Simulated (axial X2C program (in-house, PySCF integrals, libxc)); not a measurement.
# NaFr: from the spin-free to the two-component result

Computed with an axial X2C code built on PySCF integrals. Spin-free means the one-electron spin-free X2C Hamiltonian; two-component (2c) means X2C with spin–orbit coupling and atomic mean-field two-electron Coulomb and Gaunt terms, so the difference of the two also holds small scalar two-electron terms. Basis: Fr dyall-cv3z [16s18p12d6f1g], Na dyall-cv3z [9s8p5d2f] (cores contracted in-house); Gaussian nuclei, density fitting, unrestricted open shells. Masses: Fr 223.020 u, Na 22.990 u.

Spin-free state: M_S = 0, Λ = 0 (closed shell); fragments Fr + Na.

| level | Re (Å) | ωe (cm⁻¹) | De (eV) | μ (D) |
| --- | --- | --- | --- | --- |
| PBE0 | 3.888 | 95.5 | 0.554 | -3.83 |
| HF | 4.102 | 89.3 | -0.103 | -5.50 |
| MP2 | 3.882 | 98.1 | 0.355 | n/a |
| CCSD | 3.938 | 94.5 | 0.516 | n/a |
| CCSD(T) | 3.923 | 93.8 | 0.546 | n/a |
| r2SCAN | 3.947 | 93.2 | 0.439 | -4.21 |

Correlated methods: 10 electrons correlated (number of frozen shells: Fr 5 s, 4 p, 3 d, 1 f; Na 2 s, 1 p), 318 virtual spin orbitals or spinors in MP2, 88 natural virtuals in coupled cluster.

Dipoles are positive if Na is the positive end.

Two-component determinant lowest at the distance of the search:

Ω = 0 (closed shell); fragments Fr + Na.

```json
{"level": "PBE0", "Re (Å)": "3.878", "ωe (cm⁻¹)": "96.3", "De (eV)": "0.557", "μ (D)": "-3.70"}
{"level": "HF", "Re (Å)": "4.089", "ωe (cm⁻¹)": "89.9", "De (eV)": "-0.101", "μ (D)": "-5.33"}
{"level": "MP2", "Re (Å)": "3.874", "ωe (cm⁻¹)": "98.7", "De (eV)": "0.359", "μ (D)": "n/a"}
{"level": "CCSD", "Re (Å)": "3.928", "ωe (cm⁻¹)": "95.1", "De (eV)": "0.519", "μ (D)": "n/a"}
{"level": "CCSD(T)", "Re (Å)": "3.913", "ωe (cm⁻¹)": "94.4", "De (eV)": "0.551", "μ (D)": "n/a"}
{"level": "r2SCAN", "Re (Å)": "3.934", "ωe (cm⁻¹)": "93.0", "De (eV)": "0.440", "μ (D)": "-4.07"}
```

Question: From the two tables, how do the constants change at the CCSD(T) level (2c against spin-free)?

Answer: At the CCSD(T) level Re falls by 0.010 Å and ωe goes up by 0.6 cm⁻¹; De changes by 0.005 eV.

Occupations by symmetry block were frozen at the best pattern of an incomplete PBE0 search. Closed shells are restricted here (equal orbitals for both partners); the stretched side of such a curve lies too high. Dissociation energies refer to the lowest single-determinant-based atoms at the same level and basis. CCSD and (T) use frozen natural virtuals with an MP2 correction for the truncation; (T) itself is uncorrected, so its De runs slightly low. With the outer-core shells frozen, correlated bond lengths of heavy atoms tend to come out a few hundredths of an ångström too long.

Timing: 10 timed runs behind this (inputs of 2 atoms) took 3.6 to 29 s of wall time each (median 7.3 s), on one thread of Arm Neoverse V1. The hosts were shared, so the times are rough.
